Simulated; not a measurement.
Ideal-gas functions of BCl3H2Si, SMILES `B[Si](Cl)(Cl)Cl` at 800 K and 1 bar, from a frequency run at PBE0-D4/def2-TZVP.

Molar mass 147.27 g/mol, point group Cs (symmetry number 1), electronic degeneracy 1, moments of inertia 287.315, 292.114, 393.321 u Å². Harmonic wavenumbers (cm⁻¹, unscaled): 87, 109, 166, 180, 192, 227, 439, 566, 577, 673, 697, 902, 1155, 2610, 2712.

Use S(trans) = R[1.5 ln M + 2.5 ln T − 1.1517]; rotational temperatures θ = 24.2544 K / I; S(rot) = R[ln(√π/σ · √(T³/θAθBθC)) + 1.5]; for each mode x = 1.438777 ν̃/T, S = R[x/(eˣ − 1) − ln(1 − e⁻ˣ)] and H = RT x/(eˣ − 1); 1 cm⁻¹ = 0.0119627 kJ/mol; R = 8.31446 J/(mol·K).

Problem. By hand: the entropy, in J/(mol·K).

Solution. Translation 191.6. Rotation: θ = 0.0844, 0.083, 0.0617 K, giving 132.8. Vibration, mode by mode: 23.75, 21.88, 18.40, 17.73, 17.20, 15.82, 10.49, 8.52, 8.37, 7.22, 6.96, 5.15, 3.59, 0.44, 0.37, in all 165.9. Electronic 0.0. Sum 490.3 J/(mol·K).

Problem. By hand: H − E and G − E in kJ/mol, counted from the electronic energy.

Solution. Zero-point energy ½ × 11292 × 0.0119627 = 67.5; thermal vibration 58.4; translation, rotation and pV give 4 RT = 26.6. H − E = 152.5 kJ/mol, and G − E = 152.5 − 800 × 490.3/1000 = -239.7 kJ/mol.

Vibration gives 34 % of the entropy, 45.6 J/(mol·K) of it from the modes under 150 cm⁻¹: soft modes count most, and the harmonic formula is weakest for them.

Wall times of runs on this molecule (7 atoms): PBE0-D4/def2-TZVP relaxation, 20 s; PBE0-D4/def2-TZVP vibrational analysis, 64 s. They ran on 4 threads of Intel Xeon Platinum 8581C. The hosts were shared, so the times are rough. The program was a development build.
